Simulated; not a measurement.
`B[CH]([AlH2])BN` + `BN` → `NBN` + `B[CH](B)[AlH2]`  (redistribution)

Calculated with an electronic-structure code (gas phase, PBE0-D4/def2-TZVP geometries, no zero-point term in ΔE). CCSD(T)/CBS is the MP2 limit (def2-TZVPP, def2-QZVPP) plus CCSD(T) − MP2 in def2-TZVPP, frozen cores. This one scheme is used for every species. Functionals use def2-TZVPP. Each species was taken in one conformer, which may not be the lowest. Close contacts that the SMILES don't draw, and that count in the energies: H···Al 2.01 Å in `B[CH](B)[AlH2]`.

`B[CH]([AlH2])BN`:

Cartesian coordinates in Å:
```
B 1.757 -0.573 0.148
C 0.684 0.479 0.252
Al 0.065 0.290 -1.660
B -0.734 -0.078 0.455
N -1.643 0.148 1.477
H 1.483 -1.688 -0.209
H 2.904 -0.325 0.396
H 0.942 1.458 0.650
H 0.547 -0.864 -2.623
H -0.838 1.481 -2.191
H -1.180 -0.794 -0.469
H -2.573 -0.232 1.487
H -1.415 0.698 2.287
```

`BN`:

Cartesian coordinates in Å:
```
B 0.433 -0.510 0.137
N -0.445 0.524 -0.141
H 0.230 -1.588 -0.341
H 1.372 -0.298 0.849
H -0.336 1.454 0.226
H -1.254 0.417 -0.730
```

`NBN`:

Cartesian coordinates in Å:
```
N 0.469 0.216 -1.141
B -0.103 -0.467 -0.050
N -0.386 0.157 1.181
H 0.719 1.189 -1.136
H 0.664 -0.244 -2.011
H -0.360 -1.633 -0.174
H -0.793 -0.344 1.948
H -0.208 1.126 1.382
```

`B[CH](B)[AlH2]`:

```xyz
11

B     0.042    1.421    0.513
C    -0.819    0.188    0.311
B    -0.111   -1.015    0.854
Al    0.289   -0.413   -1.299
H    -0.467    2.487    0.705
H     1.240    1.347    0.521
H    -1.898    0.285    0.366
H    -0.493   -1.851    1.611
H     1.024   -1.239    0.378
H     1.519    0.410   -1.839
H    -0.326   -1.619   -2.122
```

```csv
level,ΔE (kJ/mol)
PBE0-D4,32.2
CCSD/def2-TZVPP,32.9
```

**Question.** What does CCSD(T)/CBS give? (Best estimate.)

**Answer.** The calculation gave: +30.2 kJ/mol. The listed levels differ from it by 2.0, 2.7 kJ/mol.

Largest T1 diagnostic among the species: 0.014.

In def2-TZVPP, CCSD(T) changes the Hartree–Fock value by +4.4 kJ/mol (the triples alone add +1.0 kJ/mol) and MP2 changes it by +3.9 kJ/mol.

CCSD(T)/CBS has its own doubt, a few kJ/mol and more with outer-core shells, so smaller differences from it don't rank the levels.

Wall-clock times of runs on species here (6 to 13 atoms): PBE0-D4/def2-TZVPP single point (4 runs), 0.65 to 5.5 s each on 2 to 4 threads; CCSD(T)/def2-QZVPP single point, 18 s on 2 threads; PBE0-D4/def2-TZVP relaxation (4 runs), 3.3 to 58 s each on 2 to 4 threads; MP2/def2-QZVPP single point (3 runs), 16 to 40 s each on 2 to 4 threads; PBE0-D4/def2-TZVP vibrational analysis (3 runs), 9 s to 3 min each on 2 threads; CCSD(T)/def2-TZVPP single point (4 runs), 2.1 s to 7.7 min each on 2 to 4 threads. They ran on AMD EPYC 7R43 or Arm Neoverse V1 (where recorded). Some hosts were shared, and the program was a development build.
